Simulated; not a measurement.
Results of a calculation; reference values are marked as such.
Tc41+, 2 electrons, occupied as 1s1.75 2s0.25 (fractional occupations, a model configuration). Level of theory: scalar-relativistic Kohn-Sham, LDA (Slater exchange, Perdew-Wang correlation), spin-unpolarised, spherical densities, finite nucleus; Fermi nuclear charge, rms radius 4.4112 fm (a radial shooting solver on a logarithmic mesh with Libxc functionals).

Unscreened Slater integrals over Kohn-Sham orbitals (eV).

\begin{tabular}{lr}
integral & value \\ \hline
F0(2s,2s) & 178.05 \\
F0(2s,1s) & 249.64 \\
G0(2s,1s) & 25.926 \\
F0(1s,1s) & 753.09 \\
\end{tabular}

Timing: the run behind this took 0.02 s of wall time on one thread (processor not recorded).
